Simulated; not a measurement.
Excited configurations of U I: one electron is placed in a higher orbital outside [Rn] 5f3 7s2. The ground configuration is [Rn] 5f3 6d1 7s2. Method: Dirac Kohn-Sham, PBE, spin-unpolarised, spherical densities, point nucleus; open shells fill j = l - 1/2 first; computed with a radial shooting solver on a logarithmic mesh with Libxc functionals. Excitation = E - E(ground); binding = E(ion) - E, where the ion is the core of charge +1; n* = 1/sqrt(2 binding) in atomic units, and the quantum defect is n - n*.

outer orbital  excitation (eV)  binding (eV)     n*  quantum defect  eigenvalue (eV)  <r> (bohr)
6f5/2                    4.721         0.938  3.809           2.191           -0.423       16.50
7p1/2                    1.308         4.351  1.768           5.232           -2.296       5.032
7d3/2                    4.131         1.528  2.984           4.016           -0.723       11.19
7f5/2                    4.993         0.666  4.519           2.481           -0.366       27.62

The Delta-SCF ionisation energy is 5.659 eV (NIST Atomic Spectra Database: 6.194 eV, measured). Self-interaction in the functional shifts the binding energies and quantum defects, so they are the method's values and not measured ones. Spin polarisation and multiplet splitting are left out, so open shells lie too high by an amount that depends on their filling.

Beside tabulated values, note that spin-unpolarised runs miss the spin-polarisation part of the exchange energy of open shells.

Run times: 6 timed runs behind this took 0.3 to 0.41 s of wall time each (median 0.3 s), on one thread (processor not recorded).
